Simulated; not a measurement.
Values are calculated unless marked as measured or tabulated.
Q: All-electron atom: Pa2+ in [Rn] 5f1 6d1 7p1 (not the ground configuration). Level of theory: scalar-relativistic Kohn-Sham, BLYP, spin-polarised, spherical densities, finite nucleus; open shells are filled with parallel spins first (spin-orbit coupling, left out, can overturn this in heavy ions); Fermi nuclear charge, rms radius 5.6995 fm (a radial shooting solver on a logarithmic mesh with Libxc functionals). Some entries of the table are withheld. Estimate them.

| orbital | occ. | eigenvalue (eV) | <1/r> (bohr^-1) |
|---|---|---|---|
| 1s up | 1 | -112918.0 | 120.2 |
| 1s down | 1 | -112918.0 | 120.2 |
| 2s up | 1 | -21043.89 | 28.33 |
| 2s down | 1 | -21043.87 | 28.33 |
| 2p up | 3 | -17564.08 | 23.82 |
| 2p down | 3 | -17564.06 | 23.82 |
| 3s up | 1 | -5308.203 | 10.46 |
| 3s down | 1 | -5308.106 | 10.46 |
| 3p up | 3 | -4338.891 | 9.182 |
| 3p down | 3 | -4338.790 | 9.182 |
| 3d up | 5 | -3480.488 | 8.530 |
| 3d down | 5 | -3480.401 | 8.530 |
| 4s up | 1 | -1357.311 | 4.559 |
| 4s down | 1 | -1357.229 | 4.559 |
| 4p up | 3 | -1040.330 | 4.023 |
| 4p down | 3 | -1040.258 | 4.023 |
| 4d up | 5 | -715.4942 | 3.633 |
| 4d down | 5 | -715.4148 | 3.633 |
| 4f up | 7 | -369.4171 | 3.287 |
| 4f down | 7 | -369.3049 | 3.287 |
| 5s up | 1 | -314.7628 | 2.045 |
| 5s down | 1 | -314.3910 | 2.047 |
| 5p up | 3 | -217.3474 | 1.768 |
| 5p down | 3 | -216.8748 | 1.769 |
| 5d up | 5 | -113.3150 | 1.462 |
| 5d down | 5 | -112.7205 | 1.463 |
| 6s up | 1 | -64.4228 | 0.8848 |
| 6s down | 1 | -63.5557 | 0.8858 |
| 6p up | 3 | -40.2467 | 0.7167 |
| 6p down | 3 | -39.3375 | 0.7171 |
| 5f up | 1 | -21.1105 | (1) |
| 5f down | 0 | -20.2956 | (2) |
| 6d up | 1 | -17.4304 | 0.4842 |
| 6d down | 0 | -16.5422 | 0.4833 |
| 7p up | 1 | -11.9489 | 0.2963 |

A: 
(1) 5f up <1/r> (bohr^-1): 0.9184
(2) 5f down <1/r> (bohr^-1): 0.9216

The calculation behind this took 0.32 s of wall time on one thread (processor not recorded).
